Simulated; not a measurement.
All-electron atom: Mt in [Rn] 5f14 6d6 7s2 6f1 (a chosen configuration; the ground configuration is not known). Method: Dirac Kohn-Sham, PBEsol, spin-unpolarised, spherical densities, finite nucleus; open shells are shared between the two j in proportion to 2j + 1; Fermi nuclear charge, rms radius 6.02 fm (estimated from 0.836 A^(1/3) + 0.57 fm); computed with a radial shooting solver on a logarithmic mesh with Libxc functionals.

Normalised radial functions P(r) = r R(r) (large component), r in bohr:

```
   r/bohr * 6p3/2, o 7s1/2 (the largest magnitude, 1.01, reaches the edge; | marks zero, & curves that meet)
0.0008021                             *o
 0.001168                             *o
 0.001688                             * o
 0.002439                             * o
 0.003524                             |*o
 0.005091                             |*o
 0.007415                             |o*
  0.01071                             o  *
  0.01548                            o|    *
  0.02237                           o |     *
  0.03257                           o |    *
  0.04707                             o*
    0.068                        *    |  o
  0.09825                      *      |  o
    0.142                           o *
   0.2068                         o   |         *
   0.2987                             | *o
   0.4316               *             |     o
   0.6236                        &    |
   0.9083                    o        |                    *
    1.312                             |    o                     *
    1.896                             |              *  o
     2.74                             |   *             o
    3.958                             *       o
    5.765                             * o
    8.329                             &
    12.03                             &
    17.39                             &
    25.32                             &
    36.59                             &
    52.87                             &
```

6p3/2: eigenvalue -52.157 eV, 4 radial nodes at r = 0.0503, 0.140, 0.312, 0.675 bohr, <r> = 1.32 bohr, 90 % of the charge inside 1.90 bohr. 7s1/2: eigenvalue -14.726 eV, 6 radial nodes at r = 0.0109, 0.0472, 0.123, 0.265, 0.541, 1.18 bohr, <r> = 2.52 bohr, 90 % of the charge inside 3.64 bohr.

Run time: the run behind this took 0.36 s of wall time on one thread (processor not recorded).
